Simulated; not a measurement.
Results of a calculation; reference values are marked as such.
All-electron atom: Nb4+ in [Kr] 4d1 (the NIST ground configuration). Code: a radial shooting solver on a logarithmic mesh with Libxc functionals. Model: scalar-relativistic Kohn-Sham, r2SCAN, spin-polarised, spherical densities, finite nucleus; open shells are filled with parallel spins first (spin-orbit coupling, left out, can overturn this in heavy ions); meta-GGA in the generalised Kohn-Sham scheme; Fermi nuclear charge, rms radius 4.324 fm.

Unscreened Slater integrals over Kohn-Sham orbitals (cm^-1). They are taken over the spin-up orbitals. Empty in this configuration: 5s.

integral,value
"F0(4d,4d)",124060
"F2(4d,4d)",63788
"F4(4d,4d)",42208
"F0(4d,4p)",137610
"F2(4d,4p)",68988
"G1(4d,4p)",86156
"G3(4d,4p)",53012
"F0(4d,4s)",142080
"G2(4d,4s)",62508
"F0(4d,3d)",165780
"F2(4d,3d)",30906
"F4(4d,3d)",13421
"G0(4d,3d)",10268
"G2(4d,3d)",11442
"G4(4d,3d)",8580.0
"F0(4d,5s)",88295
"G2(4d,5s)",17222
"F0(4p,4p)",157450
"F2(4p,4p)",83507
"F0(4p,4s)",164550
"G1(4p,4s)",112180
"F0(4p,3d)",203120
"F2(4p,3d)",46936
"G1(4p,3d)",15125
"G3(4p,3d)",14549
"F0(4p,5s)",92261
"G1(4p,5s)",8352.8
"F0(4s,4s)",172910
"F0(4s,3d)",219740
"G2(4s,3d)",18086
"F0(4s,5s)",93559
"G0(4s,5s)",5587.5
"F0(3d,3d)",462440
"F2(3d,3d)",227260
"F4(3d,3d)",144280
"F0(3d,5s)",102150
"G2(3d,5s)",3287.4
"F0(5s,5s)",75132

Derived for the open shells (J is the average intra-shell exchange parameter used in DFT+U). 4d: Racah B = F2/49 - 5 F4/441 = 823.2 cm^-1, C = 35 F4/441 = 3350 cm^-1, C/B = 4.07, F4/F2 = 0.662, J = (F2 + F4)/14 = 7571 cm^-1.

Cost: the calculation behind this took 0.18 s on one thread (processor not recorded).
